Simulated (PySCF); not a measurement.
CH6GeO3. Atoms are numbered in the order given.

```xyz
11

Ge     0.2901    -0.0032     0.3664
O      1.5631     1.1748     0.0132
O      0.7793    -1.6159    -0.1837
O     -1.0806     0.6095    -0.5898
C     -2.3049    -0.0921    -0.6474
H     -0.0305    -0.1501     1.8553
H      1.2223     1.8826    -0.5524
H      1.2194    -1.5931    -1.0447
H     -2.9913     0.4592    -1.3098
H     -2.7885    -0.1761     0.3454
H     -2.1808    -1.1136    -1.0525
```

Coordinates come from a B3LYP-D3(BJ)/def2-SVP optimisation. This is a generated structure with no PubChem entry under its InChIKey; it may be hypothetical. The values are those of a single conformer.

Method: PySCF with HF/def2-TZVP.

ESP charges are fitted to the potential on shells at 1.4 to 2.0 van der Waals radii. Atomic charges (e):

| atom | Mulliken | ESP fit | IAO | Löwdin | meta-Löwdin |
|---|---|---|---|---|---|
| Ge1 | 1.04 | 1.14 | 1.59 | 0.46 | 1.50 |
| O2 | -0.69 | -0.78 | -0.84 | -0.29 | -0.80 |
| O3 | -0.69 | -0.77 | -0.84 | -0.29 | -0.80 |
| O4 | -0.57 | -0.52 | -0.72 | -0.11 | -0.71 |
| C5 | -0.10 | -0.13 | -0.11 | -0.34 | -0.03 |
| H6 | 0.00 | -0.10 | -0.16 | -0.07 | -0.13 |
| H7 | 0.35 | 0.43 | 0.37 | 0.18 | 0.35 |
| H8 | 0.34 | 0.44 | 0.37 | 0.17 | 0.35 |
| H9 | 0.11 | 0.12 | 0.13 | 0.10 | 0.10 |
| H10 | 0.09 | 0.07 | 0.10 | 0.09 | 0.08 |
| H11 | 0.11 | 0.09 | 0.11 | 0.10 | 0.09 |
